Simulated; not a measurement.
Final energies of [BH2]+ in kcal/mol relative to the state "singlet", each level at its own relaxed geometry (unnamed code in cc-pVTZ; correlated levels with the program's default frozen cores; open shells unrestricted; singlets unrestricted at HF, unrestricted at B3LYP (VWN5), restricted at MP2, restricted at CCSD(T), restricted at FCI). These are local relaxations, not a global search.

The multiplicity alone is fixed; the levels may sit in different spatial states of the open shells.

FCI started from a stationary point reached with frozen-core CCSD(T)/cc-pVTZ, and so inherits that basin.

The structure taken as zero, at frozen-core full CI/cc-pVTZ:

```xyz
3

B      0.0000     0.0000     0.0000
H     -1.1735    -0.0118     0.0345
H      1.1735     0.0117    -0.0345
```
Charge +1, spin multiplicity 1.

| state | ends at FCI as | HF | B3LYP (VWN5) | MP2 | CCSD(T) | FCI |
|---|---|---|---|---|---|---|
| singlet | bonds of the start, linear (D∞h) | 0.0 | 0.0 | 0.0 | 0.0 | 0.0 |
| triplet | bonds of the start, bent, 68°, with the ligands H···H only 1.44 Å apart (C2v) | 86.2 | 92.7 | 95.7 | 96.4 | 96.4 |

Largest error against full CI in this basis, over the rows where all levels end alike (kcal/mol): HF -10.2, B3LYP (VWN5) -3.6, MP2 -0.7, CCSD(T) 0.1.

Full CI is exact only within this basis and frozen core, and gives the lowest state of the symmetry of its starting determinant.
